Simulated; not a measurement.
Hf2+, configuration [Xe] 4f14 5d2 (the NIST ground configuration).

Method: Dirac Kohn-Sham, HCTH/407, spin-unpolarised, spherical densities, finite nucleus; open shells are shared between the two j in proportion to 2j + 1; Fermi nuclear charge, rms radius 5.347 fm; computed with a radial shooting solver on a logarithmic mesh with Libxc functionals.

Energy parts (Ry):
part                       energy
total                 -30207.4652
kinetic                33770.7157
electron-nucleus      -75134.3651
Hartree                11793.4406
exchange-correlation    -637.2564

Orbitals (lengths in bohr, moments of r in powers of bohr; <r^-3> diverges for s and p1/2):
orbital,occ.,eigenvalue (Ry),<r^-3>,<r>,<r^4>,small-component weight
1s1/2,2,-4790.460,-,0.01900,6.635e-07,7.33e-02
2s1/2,2,-820.4406,-,0.07979,0.0001003,1.65e-02
2p1/2,2,-784.0726,-,0.06612,0.00006064,1.66e-02
2p3/2,4,-696.4851,14850,0.07384,0.00008634,1.51e-02
3s1/2,2,-187.9129,-,0.2082,0.003731,5.41e-03
3p1/2,2,-171.7155,-,0.1980,0.003305,5.36e-03
3p3/2,4,-152.9268,3323,0.2124,0.004297,4.92e-03
3d3/2,4,-125.4098,572.8,0.1861,0.002943,4.81e-03
3d5/2,6,-121.3028,491.7,0.1906,0.003189,4.69e-03
4s1/2,2,-38.79063,-,0.4680,0.08918,1.77e-03
4p1/2,2,-32.13680,-,0.4742,0.09828,1.68e-03
4p3/2,4,-27.82955,761.7,0.5071,0.1283,1.51e-03
4d3/2,4,-16.86229,114.0,0.5276,0.1700,1.32e-03
4d5/2,6,-16.07140,95.87,0.5391,0.1853,1.28e-03
4f5/2,6,-2.50613,16.19,0.6647,0.8549,8.52e-04
4f7/2,8,-2.37606,15.41,0.6769,0.9390,8.32e-04
5s1/2,2,-6.06577,-,1.133,3.099,3.73e-04
5p1/2,2,-4.17329,-,1.259,5.009,3.00e-04
5p3/2,4,-3.59396,100.3,1.365,6.954,2.57e-04
5d3/2,0.8,-1.26538,6.522,2.074,47.76,1.11e-04
5d5/2,1.2,-1.22173,5.318,2.139,53.86,1.04e-04
6s1/2,0,-1.29254,-,3.049,157.5,5.44e-05
6p1/2,0,-0.94894,-,3.621,307.2,3.80e-05
6p3/2,0,-0.88858,10.87,3.825,376.4,3.48e-05

The highest occupied level is 5d5/2 at -16.623 eV. The configuration is held as typed, so some empty levels lie below it. For comparison, the ionisation energy in NIST's Atomic Spectra Database is 22.55 eV (theoretical). In exact Kohn-Sham theory the highest level is minus the ionisation energy, but local and semilocal functionals leave it too shallow, through self-interaction and a potential that decays too fast; potentials with the right tail come closer. The electron density at the nucleus is 1.207e+06 e/bohr^3. The density falls to 0.001 e/bohr^3 at r = 3.73 bohr.

Beside tabulated values, note that spin-unpolarised runs miss the spin-polarisation part of the exchange energy of open shells.

Timing: the run behind this took 0.19 s of wall time on one thread (processor not recorded).
